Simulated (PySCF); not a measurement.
HO, charge +1, triplet, at a GFN2-xTB geometry (a state made from the parent by changing its charge; the spin is typed, not shown lowest); PySCF with PBE/6-311G**.

The PySCF input:
```python
from pyscf import gto, scf, dft

mol = gto.M(
    atom='''
O    -0.00000000   -0.00000000   -0.11663637
H     0.00000000    0.00000000    0.93309097
''',
    basis='6-311g**',
    charge=1,
    spin=2,
    verbose=4,
)

mf = dft.UKS(mol)
mf.xc = 'pbe'
mf.grids.prune = dft.gen_grid.treutler_prune
mf.kernel()
```

Output, abridged:

```
PySCF version 2.14.0

[INPUT] verbose = 4
[INPUT] num. atoms = 2
[INPUT] num. electrons = 8
[INPUT] charge = 1
[INPUT] spin (= nelec alpha-beta = 2S) = 2
[INPUT] symmetry False subgroup None
[INPUT] Mole.unit = angstrom
[INPUT] Symbol           X                Y                Z      unit          X                Y                Z       unit  Magmom
[INPUT]  1 O      0.000000000000   0.000000000000  -0.116636370000 AA    0.000000000000   0.000000000000  -0.220410795463 Bohr   0.0
[INPUT]  2 H      0.000000000000   0.000000000000   0.933090970000 AA    0.000000000000   0.000000000000   1.763286382605 Bohr   0.0

nuclear repulsion = 4.03287361017005
number of shells = 12
number of NR pGTOs = 39
number of NR cGTOs = 24
basis = 6-311g**
ecp = {}

******** <class 'pyscf.dft.uks.UKS'> ********
method = UKS
initial guess = minao
damping factor = 0
level_shift factor = 0
DIIS = <class 'pyscf.scf.diis.CDIIS'>
diis_start_cycle = 1
diis_space = 8
diis_damp = 0
SCF conv_tol = 1e-09
SCF conv_tol_grad = None
SCF max_cycles = 50
direct_scf = True
direct_scf_tol = 1e-13
number electrons alpha = 5  beta = 3
XC library pyscf.dft.libxc version 7.1.2
    S. Lehtola, C. Steigemann, M. J. T. Oliveira, and M. A. L. Marques,  SoftwareX 7, 1–5 (2018)
XC functionals = pbe
    J. P. Perdew, K. Burke, and M. Ernzerhof,  Phys. Rev. Lett. 77, 3865 (1996)
    J. P. Perdew, K. Burke, and M. Ernzerhof,  Phys. Rev. Lett. 78, 1396 (1997)
    J. P. Perdew, K. Burke, and M. Ernzerhof,  Phys. Rev. Lett. 77, 3865 (1996)
    J. P. Perdew, K. Burke, and M. Ernzerhof,  Phys. Rev. Lett. 78, 1396 (1997)
radial grids:
    Treutler-Ahlrichs [JCP 102, 346 (1995); DOI:10.1063/1.469408] (M4) radial grids

becke partition: Becke, JCP 88, 2547 (1988); DOI:10.1063/1.454033
pruning grids: <function treutler_prune>
grids dens level: 3
symmetrized grids: False
atomic radii adjust function: <function treutler_atomic_radii_adjust>
small_rho_cutoff = 0
Set gradient conv threshold to 3.16228e-05
tot grids = 20656
init E= -75.5748768079003

cycle= 1 E= -75.1551505638906  delta_E= 0.42  |g|= 0.287  |ddm|= 0.698
cycle= 2 E= -75.1692829747352  delta_E= -0.0141  |g|= 0.257  |ddm|= 0.311
cycle= 3 E= -75.1914179793156  delta_E= -0.0221  |g|= 0.0327  |ddm|= 0.147
cycle= 4 E= -75.1918817065578  delta_E= -0.000464  |g|= 0.00855  |ddm|= 0.031
cycle= 5 E= -75.191915649993  delta_E= -3.39e-05  |g|= 0.000912  |ddm|= 0.0069
cycle= 6 E= -75.1919163736219  delta_E= -7.24e-07  |g|= 0.000157  |ddm|= 0.000958
cycle= 7 E= -75.1919164019059  delta_E= -2.83e-08  |g|= 3.69e-05  |ddm|= 0.000223
cycle= 8 E= -75.191916402671  delta_E= -7.65e-10  |g|= 1.81e-06  |ddm|= 3.06e-05
Extra cycle  E= -75.1919164026717  delta_E= -7.11e-13  |g|= 1.87e-06  |ddm|= 2.24e-06
converged SCF energy = -75.1919164026717  <S^2> = 2.0042608  2S+1 = 3.0028392
```
